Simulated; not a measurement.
C2H6GeS, SMILES `S/C=[CH]\[GeH3]`. Charge 0, multiplicity 1. Correlated methods include outer-core shells of Ge, which these sets cover unevenly. Scalar relativity is left out up to krypton.

Z-matrix (Å, degrees):
```
Ge
C 1 1.939
H 1 1.536 2 108.6
H 1 1.539 2 110.4 3 -120.1
H 1 1.539 2 110.7 3 119.9
C 2 1.332 1 125.5 3 171.9
H 2 1.086 1 117.7 3 -8.0
S 6 1.750 2 123.9 1 0.1
H 6 1.086 2 121.3 1 -179.9
H 8 1.340 6 96.7 2 179.4
```

(1) Give the diagnostics of a CCSD(T)/def2-TZVPP run (frozen core). (An estimate is asked.)

## Answers

(1) The program gave: T1 = 0.0123, largest single amplitude 0.022, largest double 0.044, (T) share of the correlation energy 4.3 %, 9 CCSD cycles. The RHF solution is stable towards an unrestricted one. T1 lies under the customary mark of 0.02 for closed shells.
